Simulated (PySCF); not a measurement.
# Radial density of Rn (radon, neutral)

PW91, [Rn], closed-shell 1S. Calculation: PySCF 2.14, in def2-QZVPPD with the def2 core potential (60 electrons); scalar relativity through the core potential. This is the valence pseudo-density: the core potential removes the inner electrons and smooths the orbitals near the nucleus.

```tsv
r (bohr)	4πr²ρ (e/bohr)
0.00239	1.278e-05
0.00402	3.437e-05
0.00676	8.586e-05
0.0114	0.0001897
0.0191	0.0003680
0.0322	0.0005654
0.0541	0.0007261
0.0910	0.001396
0.153	0.008668
0.257	0.1366
0.433	3.586
0.728	23.94
1.22	13.38
2.06	5.066
3.46	1.133
5.83	0.04371
9.80	0.0001325
```

Energies and moments cover only the electrons outside the core potential. Spin-orbit coupling, which splits the p, d and f shells strongly at this Z, is absent.
